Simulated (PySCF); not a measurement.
Compounds:
1. SMILES C(#Cc1cccc(N=C)c1)C, C₁₀H₉N
2. SMILES FC(F)(F)CC([SiH3])[SiH3], C₃H₉F₃Si₂
3. SMILES C=C/C=C\CC(F)F, C₆H₈F₂
4. SMILES C=C/C=P/CC(C)=O, C₆H₉OP
5. `[SiH2]([Si@](C#CC)(N)P)C#N`, C₄H₉N₂PSi₂
6. SMILES C=CC1(C(=O)F)CC1, C₆H₇FO
7. `InChI=1S/C6H9N/c1-5(2)6(3)4-7/h6H,1H2,2-3H3/t6-/m1/s1`
8. SMILES C#C[Si@](N)(C=C)[SiH2]O, C₄H₉NOSi₂

[PySCF: structure optimised with GFN2-xTB; shieldings: GIAO PBE0/pcSseg-1; isolated molecule; single conformer; rapidly exchanging positions averaged; relativity neglected]

δ = σ(ref) − σ, references computed at the same level: ¹H, ¹³C vs TMS. Shifts are as computed. Against solution values, carbons near 30 ppm lie about +3 ppm off and those near 130 ppm about +5 ppm. Of 1211 compounds with measured shifts, 218 miss one by over three times the rms of a fit or turn the order of signals round; such compounds aren't used in these exercises. OH and NH positions are gas-phase values without hydrogen bonding to other molecules.

Task: Which show a ¹H signal above 9 ppm from a carbon-bound hydrogen?

Result: 4 (9.85: hydrogen on a carbon double-bonded to a heavier main-group atom).

Task: Which show a ¹³C signal below 10 ppm?

Result: 1 (5.8: propargylic methyl carbon); 2 (-4.1: sp3 CH bonded to 2 Si); 5 (5.9: propargylic methyl carbon).

Task: Which show a ¹³C signal above 185 ppm?

Result: 4 (209.9, 205.5: carbon double-bonded to a heavier main-group atom, ketone carbonyl carbon).

Task: Which give exactly 5 ¹³C signals?

Result: 6 (δ 173.2, 146.2, 115.3, 28.3, 24.6).

Timing: 8 timed runs behind this (PBE0/pcSseg-1 NMR shielding; inputs of 15 to 20 atoms) took 19 s to 1.8 min of wall time each (median 55 s), on one thread of various Arm Neoverse and Intel Xeon processors (where recorded). Some hosts were shared with other jobs, which can slow a run.
